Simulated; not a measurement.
Polarisability of the dubnium ion Db3+, [Rn] 5f14 6d2, at imaginary frequency. Method: non-relativistic Kohn-Sham, LB94 model potential, spin-polarised, spherical densities, point nucleus; open shells are filled with parallel spins first (spin-orbit coupling, left out, can overturn this in heavy ions); relativity is left out, which matters for an element this heavy; computed with a radial shooting solver on a logarithmic mesh with Libxc functionals. Response by self-consistent Sternheimer equations with the Hartree and adiabatic LDA kernel.

w (hartree)  alpha1(iw) (bohr^3)
0.00266                    8.298
0.0143                     8.295
0.0360                     8.279
0.0697                     8.225
0.118                      8.095
0.186                      7.831
0.280                      7.367
0.413                      6.663
0.605                      5.723
0.892                      4.590
1.35                       3.344
2.12                       2.143
3.59                       1.165
6.94                      0.4854
17.5                      0.1161

Static values: alpha1 = 8.298 bohr^3 (1.230 angstrom^3; uncoupled 13.38). C6 = 55.79, triple-dipole C9 = 309.6 atomic units. One-pole (London) frequency 4 C6 / (3 alpha1^2) = 1.080 hartree, against 1.327 for minus the highest occupied eigenvalue.

Cost: the calculation behind this took 2.4 s on one thread (processor not recorded).
